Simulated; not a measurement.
Reactions of F2GeH6N2Si (`[NH2][GeH2][Si](N)(F)F`).

Gas-phase electronic energies from the program, PBE0-D4/def2-TZVP geometries. CCSD(T)/CBS is the MP2 limit (def2-TZVPP, def2-QZVPP) plus CCSD(T) − MP2 in def2-TZVPP, frozen cores. This one scheme is used for every species, atoms too. Functionals use def2-TZVPP. Open shells (•) are unrestricted, without spin–orbit coupling. Spin–orbit coupling would lower the free atoms: a little for F, Si; clearly for Ge. Bonds to Ge are less sure, by a few kJ/mol each and by 10 to 20 or more in all where they break to atoms, as the def2 sets lack core-valence functions. Scalar relativity is left out up to krypton. One conformer a species, not always the lowest.

```tsv
reaction	CCSD(T)/CBS(def2) (kJ/mol)
`[NH2][GeH2][Si](N)(F)F` + H₂ → `N[SiH](F)F` + `[NH2][GeH3]`	?
`[NH2][GeH2][Si](N)(F)F` + `N[SiH2]OC[SiH3]` → `[NH2][GeH2][CH2][SiH3]` + `N[SiH2]O[Si](N)(F)F`	?
`[NH2][GeH2][Si](N)(F)F` + `N[SiH](O)F` → `[NH2][GeH2][O][SiH](N)F` + `N[SiH](F)F`	-64
`[NH2][GeH2][Si](N)(F)F` → `[NH2][GeH]` + `N[SiH](F)F`	78
`[NH2][GeH2][Si](N)(F)F` + `N[SiH2]S` → `N[SiH2]S[Si](N)(F)F` + `[NH2][GeH3]`	-77
`[NH2][GeH2][Si](N)(F)F` + HCl → `[NH2][GeH2][Cl]` + `N[SiH](F)F`	-90
`[NH2][GeH2][Si](N)(F)F` → 2 F• + Ge• + 6 H• + 2 N• + Si•	4255
`[NH2][GeH2][Si](N)(F)F` + NH₃ → `N[Si](N)(F)F` + `[NH2][GeH3]`	-78
```

Task: Fill in the missing values. (An estimate is asked.)

Result: the program gave: `[NH2][GeH2][Si](N)(F)F` + H₂ → `N[SiH](F)F` + `[NH2][GeH3]`: -18.7 kJ/mol; `[NH2][GeH2][Si](N)(F)F` + `N[SiH2]OC[SiH3]` → `[NH2][GeH2][CH2][SiH3]` + `N[SiH2]O[Si](N)(F)F`: -255.3 kJ/mol.

Largest T1 diagnostic: 0.015, for `[NH2][GeH]`.

Wall-clock times of runs on species here (2 to 14 atoms): PBE0-D4/def2-TZVPP single point (16 runs), 0.05 to 12 s each on 2 to 4 threads, plus one NVIDIA H100 GPU for 4 of the runs; PBE0-D4/def2-TZVP vibrational analysis (10 runs), 0.15 s to 6.4 min each on 2 to 4 threads. They ran on various AMD EPYC and Arm Neoverse processors (where recorded). Some hosts and some GPUs were shared, so the times are rough. The program was a development build.
